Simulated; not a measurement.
Values are calculated unless marked as measured or tabulated.
Species: the astatine ion At57+. Configuration: [Ar] 3d10. Code: a radial shooting solver on a logarithmic mesh with Libxc functionals. Model: Dirac Kohn-Sham, exchange-only PBE, spin-unpolarised, spherical densities, finite nucleus; Fermi nuclear charge, rms radius 5.5391 fm. Some entries of the table are withheld. Estimate them.

orbital  occ.  eigenvalue (hartree)  <r> (bohr)  <1/r> (bohr^-1)
1s1/2       2             -3641.543     0.01529              (1)
2s1/2       2             -759.4137     0.06343              (2)
2p1/2       2             -736.0678         (3)            26.70
2p3/2       4             -639.9366         (4)            20.86
3s1/2       2             -271.0316      0.1619            10.01
3p1/2       2             -260.7245         (5)            9.926
3p3/2       4             -237.9613         (6)            8.397
3d3/2       4                   (7)         (8)            8.276
3d5/2       6                   (9)        (10)            7.944

Answer. 
(1) 1s1/2 <1/r> (bohr^-1): 107.2
(2) 2s1/2 <1/r> (bohr^-1): 26.74
(3) 2p1/2 <r> (bohr): 0.05181
(4) 2p3/2 <r> (bohr): 0.06104
(5) 3p1/2 <r> (bohr): 0.1523
(6) 3p3/2 <r> (bohr): 0.1678
(7) 3d3/2 eigenvalue (hartree): -221.6651
(8) 3d3/2 <r> (bohr): 0.1448
(9) 3d5/2 eigenvalue (hartree): -216.7793
(10) 3d5/2 <r> (bohr): 0.1495

Cost: the run behind this needed 0.07 s of wall time on one thread (processor not recorded).
